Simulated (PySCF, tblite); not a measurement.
Isomers of C6H8N2S. Level: GFN2-xTB in tblite, geometry and Hessian alike; calculated harmonic values, unscaled, isolated species. This tight-binding method is rough: wavenumbers can miss measured ones by several per cent, in bad cases by 10 to 20. One conformer each.

Electronic energies: PBE0/pcSseg-1 single points on the GFN2-xTB geometries (PySCF, gas phase).

| SMILES | electronic energy, lowest = 0 (kJ/mol) |
| --- | --- |
| Cc1nnsc1C1CC1 | 83.1 |
| CSc1cnncc1C | 20.7 |
| CSc1cnnc(C)c1 | 18.4 |
| c1nc(C2CCC2)ns1 | 0.0 |
| Cc1snnc1C1CC1 | 79.4 |
| [H]/N=C/C(=C)[C@H]1CC(=S)N1 | 74.0 |
| C=Cc1nnsc1CC | 69.9 |
| Cc1nnc(C2CC2)s1 | 42.4 |
| C=Cc1cc(SC)n[nH]1 | 20.0 |

Question: How do GFN2-xTB zero-point energies change the relative energies?

Answer: 
```csv
SMILES,ZPE (kJ/mol),of it from modes above 1550 cm⁻¹,electronic (kJ/mol),"with ZPE, lowest = 0 (kJ/mol)",lowest mode (cm⁻¹),rings
c1nc(C2CCC2)ns1,349.2,145.2,0.0,0.0,33,2
CSc1cnnc(C)c1,337.8,146.0,18.4,7.0,49,1
C=Cc1cc(SC)n[nH]1,338.6,160.3,20.0,9.5,53,1
CSc1cnncc1C,338.7,145.6,20.7,10.3,55,1
Cc1nnc(C2CC2)s1,343.3,156.2,42.4,36.6,55,2
C=Cc1nnsc1CC,340.7,155.9,69.9,61.4,43,1
[H]/N=C/C(=C)[C@H]1CC(=S)N1,339.2,169.2,74.0,64.1,26,1
Cc1snnc1C1CC1,343.1,146.7,79.4,73.4,25,2
Cc1nnsc1C1CC1,343.5,146.7,83.1,77.4,46,2
```

The zero-point energies span 11.4 kJ/mol, from `CSc1cnnc(C)c1` to `c1nc(C2CCC2)ns1`. The order is unchanged.

Question: And how do the electronic energies of GFN2-xTB itself compare?

Answer: `c1nc(C2CCC2)ns1` 0.0; `CSc1cnnc(C)c1` 75.2; `C=Cc1cc(SC)n[nH]1` 94.8; `CSc1cnncc1C` 74.6; `Cc1nnc(C2CC2)s1` 53.0; `C=Cc1nnsc1CC` 109.1; `[H]/N=C/C(=C)[C@H]1CC(=S)N1` 192.1; `Cc1snnc1C1CC1` 87.5; `Cc1nnsc1C1CC1` 83.1 kJ/mol, lowest = 0. Against the energies above, taken from the same isomer `c1nc(C2CCC2)ns1`, the largest difference is 118.1 kJ/mol.

Question: What do entropy and thermal enthalpy add at 298.15 K and 1 bar (rigid rotor, harmonic oscillator, one conformer each)?

Answer: 
```csv
SMILES,point group,symmetry number,S (J/(mol K)),H − H(0) (kJ/mol),ZPE + H − H(0) − TS (kJ/mol)
c1nc(C2CCC2)ns1,Cs,1,380.9,23.42,259.0
CSc1cnnc(C)c1,Cs,1,407.1,27.61,244.0
C=Cc1cc(SC)n[nH]1,Cs,1,406.4,27.83,245.2
CSc1cnncc1C,Cs,1,399.0,27.12,246.9
Cc1nnc(C2CC2)s1,Cs,1,391.4,25.71,252.3
C=Cc1nnsc1CC,C1,1,401.1,26.93,248.0
[H]/N=C/C(=C)[C@H]1CC(=S)N1,C1,1,407.9,27.10,244.7
Cc1nnsc1C1CC1,Cs,1,390.7,25.53,252.5
```

Not tabulated: `Cc1snnc1C1CC1` (lowest mode only 25 cm⁻¹).

Wall times with 17 atoms in the input, where recorded: PBE0/pcSseg-1 NMR shielding in PySCF (9 runs), 29 s to 3 min each. They ran on one thread of various Arm Neoverse and Intel Xeon processors (where recorded). The times give a sense of scale. Some hosts were shared with other jobs, which can slow a run.
